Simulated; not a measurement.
M(fmdH)3 with several metals: PBE-D4/def2-TZVP single points on relaxed structures, gas phase. Core potentials for Ce, Dy, Er, Gd, Ho, Nd, Pr, Ru, Sm, Tb, Tm, Yb, no spin–orbit coupling. HOMO and LUMO are taken over both spins. With an open 4f shell the SCF may have ended above the lowest state. Names give formal oxidation states. The structures are stationary points that may keep the symmetry of their start. Remarks come from the PBE and PBE0 runs and from stability tests at other levels; not every state was tested.

(1) Estimate the order by LUMO (eV), lowest first.
A. Gd(fmdH)3 (C3H9GdN6) (octet)
B. Tb(fmdH)3 (C3H9N6Tb) (septet)
C. Dy(fmdH)3 (C3H9DyN6) (sextet)
D. Er(fmdH)3 (C3H9ErN6) (quartet)
E. Ti(fmdH)3 (C3H9N6Ti) (doublet)
F. Pr(fmdH)3 (C3H9N6Pr) (triplet)
G. Ru(fmdH)3 (C3H9N6Ru) (doublet)
H. Sm(fmdH)3 (C3H9N6Sm) (sextet)
I. Nd(fmdH)3 (C3H9N6Nd) (quartet)
J. Ho(fmdH)3 (C3H9HoN6) (quintet)

(1) H (-4.28), D (-4.09), C (-3.86), J (-3.72), I (-3.38), B (-3.12), F (-3.06), G (-2.73), A (-2.46), E (-1.97).

In full:

```json
{"species": "Ru(fmdH)3 (C3H9N6Ru)", "atoms": "19", "state": "doublet", "geometry": "PBE0-D4/def2-SVP", "HOMO (eV)": "-3.72", "LUMO (eV)": "-2.73", "gap (eV)": "0.99", "point group (within 0.1 Å)": "D3", "remarks": "no other spin run"}
{"species": "Ti(fmdH)3 (C3H9N6Ti)", "atoms": "19", "state": "doublet", "geometry": "r2SCAN-D4/def2-SVP", "HOMO (eV)": "-2.51", "LUMO (eV)": "-1.97", "gap (eV)": "0.54", "point group (within 0.1 Å)": "C2", "remarks": "–"}
{"species": "Ce(fmdH)3 (C3H9CeN6)", "atoms": "19", "state": "doublet", "geometry": "r2SCAN-D4/def2-SVP", "HOMO (eV)": "-2.61", "LUMO (eV)": "-1.95", "gap (eV)": "0.66", "point group (within 0.1 Å)": "–", "remarks": "–"}
{"species": "Pr(fmdH)3 (C3H9N6Pr)", "atoms": "19", "state": "triplet", "geometry": "PBE-D4/def2-SVP", "HOMO (eV)": "-3.66", "LUMO (eV)": "-3.06", "gap (eV)": "0.60", "point group (within 0.1 Å)": "–", "remarks": "–"}
{"species": "Nd(fmdH)3 (C3H9N6Nd)", "atoms": "19", "state": "quartet", "geometry": "PBE-D4/def2-SVP", "HOMO (eV)": "-4.64", "LUMO (eV)": "-3.38", "gap (eV)": "1.26", "point group (within 0.1 Å)": "C3", "remarks": "–"}
{"species": "Sm(fmdH)3 (C3H9N6Sm)", "atoms": "19", "state": "sextet", "geometry": "r2SCAN-D4/def2-SVP", "HOMO (eV)": "-4.79", "LUMO (eV)": "-4.28", "gap (eV)": "0.51", "point group (within 0.1 Å)": "–", "remarks": "spin-contaminated (⟨S²⟩ up to 8.90)"}
{"species": "Gd(fmdH)3 (C3H9GdN6)", "atoms": "19", "state": "octet", "geometry": "PBE-D4/def2-SVP", "HOMO (eV)": "-4.95", "LUMO (eV)": "-2.46", "gap (eV)": "2.50", "point group (within 0.1 Å)": "D3", "remarks": "–"}
{"species": "Tb(fmdH)3 (C3H9N6Tb)", "atoms": "19", "state": "septet", "geometry": "r2SCAN-D4/def2-SVP", "HOMO (eV)": "-4.06", "LUMO (eV)": "-3.12", "gap (eV)": "0.93", "point group (within 0.1 Å)": "D3", "remarks": "–"}
{"species": "Dy(fmdH)3 (C3H9DyN6)", "atoms": "19", "state": "sextet", "geometry": "PBE-D4/def2-SVP", "HOMO (eV)": "-4.69", "LUMO (eV)": "-3.86", "gap (eV)": "0.83", "point group (within 0.1 Å)": "–", "remarks": "–"}
{"species": "Ho(fmdH)3 (C3H9HoN6)", "atoms": "19", "state": "quintet", "geometry": "PBE0-D4/def2-SVP", "HOMO (eV)": "-4.96", "LUMO (eV)": "-3.72", "gap (eV)": "1.24", "point group (within 0.1 Å)": "–", "remarks": "–"}
{"species": "Er(fmdH)3 (C3H9ErN6)", "atoms": "19", "state": "quartet", "geometry": "r2SCAN-D4/def2-SVP", "HOMO (eV)": "-4.95", "LUMO (eV)": "-4.09", "gap (eV)": "0.86", "point group (within 0.1 Å)": "–", "remarks": "–"}
{"species": "Tm(fmdH)3 (C3H9N6Tm)", "atoms": "19", "state": "triplet", "geometry": "PBE0-D4/def2-SVP", "HOMO (eV)": "-4.77", "LUMO (eV)": "-4.54", "gap (eV)": "0.23", "point group (within 0.1 Å)": "–", "remarks": "–"}
{"species": "Yb(fmdH)3 (C3H9N6Yb)", "atoms": "19", "state": "doublet", "geometry": "PBE-D4/def2-SVP", "HOMO (eV)": "-4.87", "LUMO (eV)": "-4.53", "gap (eV)": "0.34", "point group (within 0.1 Å)": "C2", "remarks": "–"}
```

The gap (eV) runs from 0.23 (Tm(fmdH)3) to 2.50 (Gd(fmdH)3).

Wall time of the runs with 19 atoms in the input, where recorded: PBE-D4/def2-TZVP single point (16 runs), 6.5 s to 6.4 min each; PBE-D4/def2-SVP relaxation (5 runs), 60 s to 4.4 min each; PBE0-D4/def2-TZVP single point (13 runs), 45 s to 19 min each; PBE0-D4/def2-SVP relaxation (3 runs), 59 s to 13 min each; r2SCAN-D4/def2-SVP relaxation (5 runs), 81 s to 23 min each. They ran on 4 threads of various AMD EPYC, Arm Neoverse and Intel Xeon processors. Launch command: `dft run in.yaml --threads 4 --pin off --events-out ev --progress --plain --max-ram 6963MiB`. The times give a sense of scale, and aren't a controlled comparison. The hosts were shared, so the times are rough. The program was a development build.
